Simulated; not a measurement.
Question: The mean radii <r> (bohr) of the occupied orbitals of an atom or ion are listed with their occupations. Calculated with a radial shooting solver on a logarithmic mesh with Libxc functionals: Dirac Kohn-Sham, LB94 model potential, spin-unpolarised, spherical densities, finite nucleus; Fermi nuclear charge, rms radius of each element as measured or else 0.836 A^(1/3) + 0.57 fm.

orbital  occ.      <r>
1s1/2       2  0.01239
2s1/2       2  0.05108
2p1/2       2  0.04090
2p3/2       4  0.05200
3s1/2       2   0.1334
3p1/2       2   0.1247
3p3/2       4   0.1445
3d3/2       4   0.1241
3d5/2       6   0.1299
4s1/2       2   0.2888
4p1/2       2   0.2857
4p3/2       4   0.3238
4d3/2       4   0.3180
4d5/2       6   0.3290
4f5/2       6   0.3123
4f7/2       8   0.3176
5s1/2       2   0.5869
5p1/2       2   0.6047
5p3/2       4   0.6850
5d3/2       4   0.7478
5d5/2       6   0.7742
6s1/2       2    1.233
6p1/2       2    1.336
6p3/2       4    1.524
5f5/2       6    1.003

Name the element and its charge. Open shells, if any, fill j = l - 1/2 first.

Answer: Z = 98, californium, charge +6: Cf6+ in [Rn] 5f6. The 1s radius gives Z: for a bare nucleus <r> = (2 gamma + 1)/(2Z) with gamma = sqrt(1 - (Z/c)^2), 0.01223 bohr for Z = 98, and screening makes it slightly larger (0.01239 here). The occupations add up to 92, and the charge is Z minus that.

The calculation behind this took 0.25 s of wall time on one thread (processor not recorded).
